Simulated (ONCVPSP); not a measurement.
Pseudopotential generation for Nd: ONCV, PBE, fully relativistic.

ONCVPSP 4.0.1 was run on this input:

```
# ATOM AND REFERENCE CONFIGURATION
# atsym  z   nc   nv     iexc    psfile
  Nd 60.00    9    3        4      upf
#
#   n    l    f
    1    0    2.00
    2    0    2.00
    2    1    6.00
    3    0    2.00
    3    1    6.00
    3    2   10.00
    4    0    2.00
    4    1    6.00
    4    2   10.00
    4    3    4.00
    5    0    2.00
    5    1    6.00
#
# PSEUDOPOTENTIAL AND OPTIMIZATION
# lmax
    3
#
#   l,   rc,      ep,       ncon, nbas, qcut
    0    2.40    0.00    4    8    5.70
    1    2.50    0.00    3    8    6.70
    2    2.20    0.16    3    7    4.40
    3    1.50    0.00    4    9   10.40
#
# LOCAL POTENTIAL
# lloc, lpopt,  rc(5),   dvloc0
    4    5    0.95    1.00
#
# VANDERBILT-KLEINMAN-BYLANDER PROJECTORs
# l, nproj, debl
    0    2    3.90
    1    1    3.50
    2    2    1.30
    3    2    0.60
#
# MODEL CORE CHARGE
# icmod, fcfact, rcfact
    0    0.00    0.00
#
# LOG DERIVATIVE ANALYSIS
# epsh1, epsh2, depsh
   -3.00    5.00    0.02
#
# OUTPUT GRID
# rlmax, drl
    6.00    0.01
#
# TEST CONFIGURATIONS
# ncnf
    4
# nvcnf
#   n    l    f
    4
    4    3    4.00
    5    0    2.00
    5    1    6.00
    6    0    2.00
#
    4
    4    3    4.00
    5    0    2.00
    5    1    6.00
    6    0    1.00
#
    3
    4    3    3.00
    5    0    2.00
    5    1    6.00
#
    4
    4    3    4.00
    5    0    1.00
    5    1    6.00
    6    0    2.00
#
```

Command:

```bash
oncvpspr.x < Nd.dat > Nd.out
```

Resulting log (shortened: citation, most of the input echo, consistency checks and plot data are left out):

```
ONCVPSP  (Optimized Norm-Conservinng Vanderbilt PSeudopotential)
relativistic version 4.0.1

#   n    l    f        energy (Ha)
    1    0    2.00    -1.5940484D+03
    2    0    2.00    -2.5810488D+02
    2    1    6.00    -2.2507975D+02    -2.4419258D+02
    3    0    2.00    -5.6363457D+01
    3    1    6.00    -4.6610547D+01    -5.0426193D+01
    3    2   10.00    -3.5454237D+01    -3.6278988D+01
    4    0    2.00    -1.1585652D+01
    4    1    6.00    -8.5187132D+00    -9.3456011D+00
    4    2   10.00    -4.6936181D+00    -4.8396568D+00
    4    3    4.00    -5.2866173D-01    -5.4368189D-01
    5    0    2.00    -1.9610464D+00
    5    1    6.00    -1.2511828D+00    -1.3634163D+00

Reference configufation results
  iterations    28
  all-electron total energy (Ha)   -9.62926566D+03

Begin loop to  construct optimized pseudo wave functions
and semi-local pseudopoentials for all angular momenta

WARNING wellstate: moderately localized bound state found for n= 6 l=  0
WARNING scattering state with energy  0.05000000
WARNING will be used for the first projector

   Wellstate for l =  0  n =  7 kap= -1
     eigenvalue =   0.0500
     asymptotic potential =   0.5500
     half-point radius =  6.0994

Calculating optimized projector #   1

 for l=   0

    Fraction of norm inside rc  0.956181
    Optimizing pswf for qcut=   5.70 a_B^-1,  ecut=  16.27 Ha
    Residual kinetic energy error=  1.52D-07 Ha

    Energy error per electron        Cutoff
         Ha          eV             Ha
         0.01000     0.27211        7.25
         0.00100     0.02721       10.08
         0.00010     0.00272       12.14
         0.00001     0.00027       13.63

Calculating optimized projector #   2

 for l=   0

    Fraction of norm inside rc  0.096372
    Optimizing pswf for qcut=   5.70 a_B^-1,  ecut=  16.27 Ha
    Residual kinetic energy error=  6.48D-07 Ha

    Energy error per electron        Cutoff
         Ha          eV             Ha
         0.01000     0.27211        6.55
         0.00100     0.02721       10.03
         0.00010     0.00272       12.48
         0.00001     0.00027       14.20

Calculating optimized projector #   1

 for l=   1

    Fraction of norm inside rc  0.892446
    Optimizing pswf for qcut=   6.70 a_B^-1,  ecut=  22.47 Ha
    Residual kinetic energy error=  5.78D-09 Ha

    Energy error per electron        Cutoff
         Ha          eV             Ha
         0.01000     0.27211        4.29
         0.00100     0.02721       11.05
         0.00010     0.00272       14.28
         0.00001     0.00027       16.73

Calculating optimized projector #   1

 for l=   1

    Fraction of norm inside rc  0.919151
    Optimizing pswf for qcut=   6.70 a_B^-1,  ecut=  22.47 Ha
    Residual kinetic energy error=  5.31D-09 Ha

    Energy error per electron        Cutoff
         Ha          eV             Ha
         0.01000     0.27211        4.48
         0.00100     0.02721       10.30
         0.00010     0.00272       13.89
         0.00001     0.00027       16.49

WARNING wellstate: moderately localized bound state found for n= 5 l=  2
WARNING scattering state with energy  0.05000000
WARNING will be used for the first projector

   Wellstate for l =  2  n =  6 kap= -3
     eigenvalue =   0.0500
     asymptotic potential =   0.5500
     half-point radius =  5.3786

   Wellstate for l =  2  n =  7 kap= -3
     eigenvalue =   1.3500
     asymptotic potential =   1.8500
     half-point radius =  4.2958

Calculating optimized projector #   1

 for l=   2

    Fraction of norm inside rc  0.168737
    Optimizing pswf for qcut=   4.39 a_B^-1,  ecut=   9.66 Ha
    Residual kinetic energy error=  6.79D-06 Ha

    Energy error per electron        Cutoff
         Ha          eV             Ha
         0.01000     0.27211        4.83
         0.00100     0.02721        6.66
         0.00010     0.00272        8.27
         0.00001     0.00027        9.55

Calculating optimized projector #   2

 for l=   2

    Fraction of norm inside rc  0.106114
    Optimizing pswf for qcut=   4.39 a_B^-1,  ecut=   9.66 Ha
    Residual kinetic energy error=  8.50D-05 Ha

    Energy error per electron        Cutoff
         Ha          eV             Ha
         0.01000     0.27211        5.94
         0.00100     0.02721        7.81
         0.00010     0.00272        9.53
         0.00001     0.00027       14.29

   Wellstate for l =  2  n =  5 kap=  2
     eigenvalue =   0.1600

   Wellstate for l =  2  n =  7 kap=  2
     eigenvalue =   0.8128

Calculating optimized projector #   1

 for l=   2

    Fraction of norm inside rc  0.444674
    Optimizing pswf for qcut=   4.39 a_B^-1,  ecut=   9.66 Ha
    Residual kinetic energy error=  1.00D-05 Ha

    Energy error per electron        Cutoff
         Ha          eV             Ha
         0.01000     0.27211        5.05
         0.00100     0.02721        6.84
         0.00010     0.00272        8.43
         0.00001     0.00027        9.74

Calculating optimized projector #   2

 for l=   2

    Fraction of norm inside rc  0.106458
    Optimizing pswf for qcut=   4.39 a_B^-1,  ecut=   9.66 Ha
    Residual kinetic energy error=  1.25D-04 Ha

    Energy error per electron        Cutoff
         Ha          eV             Ha
         0.01000     0.27211        6.11
         0.00100     0.02721        8.12
         0.00010     0.00272        9.80
         0.00001     0.00027       14.88

   Wellstate for l =  3  n =  5 kap= -4
     eigenvalue =   0.0713
     asymptotic potential =   0.5713
     half-point radius =  5.2722

Calculating optimized projector #   1

 for l=   3

    Fraction of norm inside rc  0.798473
    Optimizing pswf for qcut=  10.41 a_B^-1,  ecut=  54.14 Ha
    Residual kinetic energy error=  1.49D-04 Ha

    Energy error per electron        Cutoff
         Ha          eV             Ha
         0.01000     0.27211       43.63
         0.00100     0.02721       49.41
         0.00010     0.00272       62.48
         0.00001     0.00027      156.12

Calculating optimized projector #   2

 for l=   3

    Fraction of norm inside rc  0.055107
    Optimizing pswf for qcut=  10.41 a_B^-1,  ecut=  54.14 Ha
    Residual kinetic energy error=  3.54D-05 Ha

    Energy error per electron        Cutoff
         Ha          eV             Ha
         0.01000     0.27211       37.88
         0.00100     0.02721       45.62
         0.00010     0.00272       51.77
         0.00001     0.00027       68.35

   Wellstate for l =  3  n =  5 kap=  3
     eigenvalue =   0.0563

Calculating optimized projector #   1

 for l=   3

    Fraction of norm inside rc  0.806221
    Optimizing pswf for qcut=  10.41 a_B^-1,  ecut=  54.14 Ha
    Residual kinetic energy error=  1.53D-04 Ha

    Energy error per electron        Cutoff
         Ha          eV             Ha
         0.01000     0.27211       43.72
         0.00100     0.02721       49.49
         0.00010     0.00272       63.20
         0.00001     0.00027      156.33

Calculating optimized projector #   2

 for l=   3

    Fraction of norm inside rc  0.052944
    Optimizing pswf for qcut=  10.41 a_B^-1,  ecut=  54.14 Ha
    Residual kinetic energy error=  3.60D-05 Ha

    Energy error per electron        Cutoff
         Ha          eV             Ha
         0.01000     0.27211       37.87
         0.00100     0.02721       45.63
         0.00010     0.00272       51.80
         0.00001     0.00027       68.58

Construct Vanderbilt / Kleinmman-Bylander projectors

B matrix Hermiticity error, ll=  0  kap= -1
   1   2   -1.5482D-04

  Orthonormal projector coefficients  1.4397E+01  1.0316E+00

B matrix Hermiticity error, ll=  2  kap= -3
   1   2    6.0521D-05

  Orthonormal projector coefficients  6.7653E+00  5.2497E-01

B matrix Hermiticity error, ll=  2  kap=  2
   1   2   -1.1505D-04

  Orthonormal projector coefficients  6.6794E+00  4.7052E-01

B matrix Hermiticity error, ll=  3  kap= -4
   1   2    7.4840D-05

  Orthonormal projector coefficients -7.9268E+00 -4.0058E+00

B matrix Hermiticity error, ll=  3  kap=  3
   1   2    7.6182D-05

  Orthonormal projector coefficients -7.9668E+00 -4.0314E+00

 Orthonormal scalar projector coefficients, l =  1
  7.5703E+00  6.1684E-03

 Orthonormal spin-orbit projector coefficients, l =  1
 -4.2661E-01  2.1892E-01

 Orthonormal scalar projector coefficients, l =  2
  6.7308E+00  5.0285E-01  5.1592E-04  3.5396E-05

 Orthonormal spin-orbit projector coefficients, l =  2
  5.2328E-02  2.5000E-02 -2.0153E-02 -1.0419E-03

 Orthonormal scalar projector coefficients, l =  3
 -7.9439E+00 -4.0167E+00 -1.3204E-05 -5.1877E-06

 Orthonormal spin-orbit projector coefficients, l =  3
  1.3584E-02  8.5357E-03 -2.5455E-03 -8.2286E-04

Pseudoatom total energy  -55.761488

Diagnostic tests using Vanderbilt-Kleinman-Bylander pseudopotentials
  relativistic with J = L +/- 1/2 projectors

   l  kap   rcore       rmatch      e in        delta e    norm test   slope test

   0  -1   2.4086529   2.4817849  -1.9610464   0.0000007   1.0001138   1.0001082
   0  -1   2.4086529   2.4817849   0.0500000   0.0000089   1.0001254   1.0001254

   1  -2   2.5116556   2.5879149  -1.2511828  -0.0000017   0.9999964   1.0000007
   1   1   2.5116556   2.5879149  -1.3634163  -0.0000008   0.9999987   0.9999970

   2  -3   2.2019351   2.2687906   0.0500000   0.0000107   1.0001153   1.0001153
   2   2   2.2019351   2.2687906  -0.4871547   0.0000071   1.0000736   1.0000736
   2  -3   2.2019351   2.2687906   1.3500000   0.0000036   1.0002576   1.0002576
   2   2   2.2019351   2.2687906   1.3431894   0.0000071   1.0002617   1.0002617

   3  -4   1.5015291   1.5471188  -0.5286617  -0.0000052   1.0001954   1.0002171
   3   3   1.5015291   1.5471188  -0.5436819   0.0000123   1.0002222   1.0001446
   3  -4   1.5015291   1.5471188   0.0713383  -0.0000012   1.0003482   1.0003482
   3   3   1.5015291   1.5471188   0.0698356  -0.0000009   1.0003511   1.0003511

Diagnostic tests using Vanderbilt-Kleinman-Bylander pseudopotentials
  relativistic with scalar and spin-orbit non-local projectors

   l  kap   rcore       rmatch      e in        delta e    norm test   slope test

   0  -1   2.4086529   2.4817849  -1.9610464   0.0000007   1.0001138   1.0001082
   0  -1   2.4086529   2.4817849   0.0500000   0.0000089   1.0001254   1.0001254

   1  -2   2.5116556   2.5879149  -1.2511828  -0.0011639   1.0011819   1.0000835
   1   1   2.5116556   2.5879149  -1.3634163  -0.0012826   1.0013594   1.0003387

   2  -3   2.2019351   2.2687906   0.0500000  -0.0000047   1.0001133   1.0001133
   2   2   2.2019351   2.2687906  -0.4871547  -0.0000094   1.0000728   1.0000728
   2  -3   2.2019351   2.2687906   1.3500000  -0.0000028   1.0002542   1.0002542
   2   2   2.2019351   2.2687906   1.3431894   0.0000014   1.0002586   1.0002586

   3  -4   1.5015291   1.5471188  -0.5286617  -0.0000043   1.0001951   1.0002182
   3   3   1.5015291   1.5471188  -0.5436819   0.0000131   1.0002219   1.0001456
   3  -4   1.5015291   1.5471188   0.0713383  -0.0000001   1.0003482   1.0003482
   3   3   1.5015291   1.5471188   0.0698356   0.0000003   1.0003511   1.0003511

Ghost test for J = L + 1/2

 Testing for bound ghosts
   n   l    E NL Schr. Eq   E Basis Diag.   E Cutoff

       0                       -9.160478     45.63  WARNING - GHOST(-)
   1   0       -1.961046       -1.961040     45.63

       1                       -3.498780     35.52  WARNING - GHOST(-)
   2   1       -1.251184       -1.251178     35.52

   3   2       -0.494743       -0.491695     53.04

   4   3       -0.528667       -0.526370    218.96

 Testing for highly-localized positive-energy ghosts
       l    <radius>/rc     E Basis Diag.   E Cutoff

       2        0.995089        4.931662     53.04  WARNING - GHOST(+)

Ghost test for J = L - 1/2

 Testing for bound ghosts
   n   l    E NL Schr. Eq   E Basis Diag.   E Cutoff

       0                       -9.160478     45.63  WARNING - GHOST(-)
   1   0       -1.961046       -1.961040     45.63

       1                       -2.881178     35.52  WARNING - GHOST(-)
   2   1       -1.363417       -1.363411     35.52

   3   2       -0.503851       -0.501110     53.04

   4   3       -0.543670       -0.541604    218.96

 Testing for highly-localized positive-energy ghosts
       l    <radius>/rc     E Basis Diag.   E Cutoff

Test configuration 0

   n   l kap    f        eae           eps        diff
   1   0  -1  2.0000-1594.04838964
   2   0  -1  2.0000 -258.10488105
   2   1  -2  4.0000 -225.07975249
   2   1   1  2.0000 -244.19258400
   3   0  -1  2.0000  -56.36345681
   3   1  -2  4.0000  -46.61054703
   3   1   1  2.0000  -50.42619303
   3   2  -3  6.0000  -35.45423691
   3   2   2  4.0000  -36.27898774
   4   0  -1  2.0000  -11.58565200
   4   1  -2  4.0000   -8.51871316
   4   1   1  2.0000   -9.34560107
   4   2  -3  6.0000   -4.69361808
   4   2   2  4.0000   -4.83965684
   4   3  -4  2.2857   -0.52866173   -0.52866689   -5.16E-06
   4   3   3  1.7143   -0.54368189   -0.54366962    1.23E-05
   5   0  -1  2.0000   -1.96104638   -1.96104565    7.28E-07
   5   1  -2  4.0000   -1.25118276   -1.25118447   -1.71E-06
   5   1   1  2.0000   -1.36341630   -1.36341709   -7.87E-07

    Total energies and differences
      AE_ref= -9.62926566E+03  AE_tst= -9.62926566E+03  dif=  0.00E+00
      PS_ref= -5.57614881E+01  PS_tst= -5.57614881E+01  dif=  2.84E-14
      PSP excitation error= -2.84E-14

Test configuration 1

psatom_r: WARNING lschvkbb convergence error n,l,kap,iter=   4   3  -4

3
ea(ii),et,emin,emax -7.747235E-02 -6.972511E-02 -6.972511E-02 -6.972511E-02

psatom_r: WARNING lschvkbb convergence error n,l,kap,iter=   4   3  -4

4
ea(ii),et,emin,emax -7.747235E-02 -6.972511E-02 -6.972511E-02 -6.972511E-02

psatom_r: WARNING lschvkbb convergence error n,l,kap,iter=   1   0  -1

4
ea(ii),et,emin,emax -1.498519E+00 -1.348667E+00 -1.348667E+00 -1.348667E+00

psatom_r: WARNING lschvkbb convergence error n,l,kap,iter=   2   1  -2

4
ea(ii),et,emin,emax -7.917738E-01 -8.709512E-01 -8.709512E-01 -8.709512E-01

psatom_r: WARNING lschvkbb convergence error n,l,kap,iter=   2   0  -1

4
ea(ii),et,emin,emax -1.403393E-01 -1.263053E-01 -1.263053E-01 -1.263053E-01
run_config_r: WARNING for fully non-local PS atom,
 WARNING no output for configuration 2

Test configuration 2

   n   l kap    f        eae           eps        diff
   1   0  -1  2.0000-1593.79070809
   2   0  -1  2.0000 -257.84902676
   2   1  -2  4.0000 -224.82374385
   2   1   1  2.0000 -243.93645217
   3   0  -1  2.0000  -56.10960795
   3   1  -2  4.0000  -46.35668346
   3   1   1  2.0000  -50.17224887
   3   2  -3  6.0000  -35.20018214
   3   2   2  4.0000  -36.02490008
   4   0  -1  2.0000  -11.33132152
   4   1  -2  4.0000   -8.26410162
   4   1   1  2.0000   -9.09115563
   4   2  -3  6.0000   -4.43867902
   4   2   2  4.0000   -4.58477212
   4   3  -4  2.2857   -0.27435675   -0.27357701    7.80E-04
   4   3   3  1.7143   -0.28924652   -0.28842276    8.24E-04
   5   0  -1  2.0000   -1.70402872   -1.70435219   -3.23E-04
   5   1  -2  4.0000   -0.99669808   -0.99699642   -2.98E-04
   5   1   1  2.0000   -1.10795782   -1.10826513   -3.07E-04
   6   0  -1  1.0000   -0.30119919   -0.30126394   -6.48E-05

    Total energies and differences
      AE_ref= -9.62926566E+03  AE_tst= -9.62966205E+03  dif= -3.96E-01
      PS_ref= -5.57614881E+01  PS_tst= -5.61578897E+01  dif= -3.96E-01
      PSP excitation error=  1.47E-05

Test configuration 3

   n   l kap    f        eae           eps        diff
   1   0  -1  2.0000-1594.67940324
   2   0  -1  2.0000 -258.75961003
   2   1  -2  4.0000 -225.73157034
   2   1   1  2.0000 -244.84250126
   3   0  -1  2.0000  -57.05001877
   3   1  -2  4.0000  -47.29669643
   3   1   1  2.0000  -51.11128214
   3   2  -3  6.0000  -36.13752421
   3   2   2  4.0000  -36.96178546
   4   0  -1  2.0000  -12.25203121
   4   1  -2  4.0000   -9.17714081
   4   1   1  2.0000  -10.00867021
   4   2  -3  6.0000   -5.34101345
   4   2   2  4.0000   -5.48876660
   4   3  -4  1.7143   -1.12298887   -1.10837545    1.46E-02
   4   3   3  1.2857   -1.13999939   -1.12501712    1.50E-02
   5   0  -1  2.0000   -2.47573300   -2.48596158   -1.02E-02
   5   1  -2  4.0000   -1.72733572   -1.72953800   -2.20E-03
   5   1   1  2.0000   -1.85167665   -1.85524740   -3.57E-03

    Total energies and differences
      AE_ref= -9.62926566E+03  AE_tst= -9.62844283E+03  dif=  8.23E-01
      PS_ref= -5.57614881E+01  PS_tst= -5.49446371E+01  dif=  8.17E-01
      PSP excitation error=  5.98E-03

Test configuration 4

   n   l kap    f        eae           eps        diff
   1   0  -1  2.0000-1594.02277855
   2   0  -1  2.0000 -258.06920267
   2   1  -2  4.0000 -225.04482189
   2   1   1  2.0000 -244.15828891
   3   0  -1  2.0000  -56.31828793
   3   1  -2  4.0000  -46.56544173
   3   1   1  2.0000  -50.38148077
   3   2  -3  6.0000  -35.40998744
   3   2   2  4.0000  -36.23489422
   4   0  -1  2.0000  -11.54148357
   4   1  -2  4.0000   -8.47537146
   4   1   1  2.0000   -9.30176563
   4   2  -3  6.0000   -4.65029187
   4   2   2  4.0000   -4.79629074
   4   3  -4  2.2857   -0.46992960   -0.47899565   -9.07E-03
   4   3   3  1.7143   -0.48557677   -0.49480636   -9.23E-03
   5   0  -1  1.0000   -1.88346149   -1.88696819   -3.51E-03
   5   1  -2  4.0000   -1.15391214   -1.15453007   -6.18E-04
   5   1   1  2.0000   -1.27235731   -1.27348591   -1.13E-03
   6   0  -1  2.0000   -0.35562059   -0.35574432   -1.24E-04

    Total energies and differences
      AE_ref= -9.62926566E+03  AE_tst= -9.62819694E+03  dif=  1.07E+00
      PS_ref= -5.57614881E+01  PS_tst= -5.46913371E+01  dif=  1.07E+00
      PSP excitation error= -1.43E-03
```

Note: ghosts flagged at negative energy: s at -249.3 eV, p3/2 at -95.2 eV, p1/2 at -78.4 eV; GHOST(+) flagged for d5/2 at 134.2 eV. A true bound ghost makes a file unfit for plane-wave use.

The run took about 13 s on one core of a shared server CPU.
